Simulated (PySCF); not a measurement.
Ligands exchanged one at a time, In Br-C2H5. Isolated molecules, 0 K electronic values unless said otherwise. One relaxed conformer stands for each flexible species; it need not be the lowest. Strings in code marks are SMILES.

The HOMO–LUMO gap from two functionals at the same geometries (r2SCAN-D4/def2-SVP), both in PySCF: PBE-D3(BJ)/def2-TZVP and r2SCAN-D4/def2-TZVP. 

```json
[
 {"species": "0 of 3 Br replaced by C2H5 (`[Br][In]([Br])[Br]`)", "PBE-D3(BJ)/def2-TZVP (eV)": "3.48"},
 {"species": "1 of 3 Br replaced by C2H5 (`C[CH2][In]([Br])[Br]` (C–C–In–Br torsion 175°))", "PBE-D3(BJ)/def2-TZVP (eV)": "4.02"},
 {"species": "2 of 3 Br replaced by C2H5 (`C[CH2][In]([Br])[CH2]C` (C–C–In–Br torsion 180°, Br–In–C–C torsion -4°))", "PBE-D3(BJ)/def2-TZVP (eV)": "3.91"}
]
```

Problem. What does r2SCAN-D4/def2-TZVP give for each?

Solution. 
- 0 of 3 Br replaced by C2H5 (`[Br][In]([Br])[Br]`): 3.96
- 1 of 3 Br replaced by C2H5 (`C[CH2][In]([Br])[Br]` (C–C–In–Br torsion 175°)): 4.49
- 2 of 3 Br replaced by C2H5 (`C[CH2][In]([Br])[CH2]C` (C–C–In–Br torsion 180°, Br–In–C–C torsion -4°)): 4.37
Over these rows, drawn at random from the members with no instability flagged (it was tested for open shells, ions and some series alone), PBE minus r2SCAN-D4: mean -0.47 eV, from -0.49 eV to -0.45 eV.
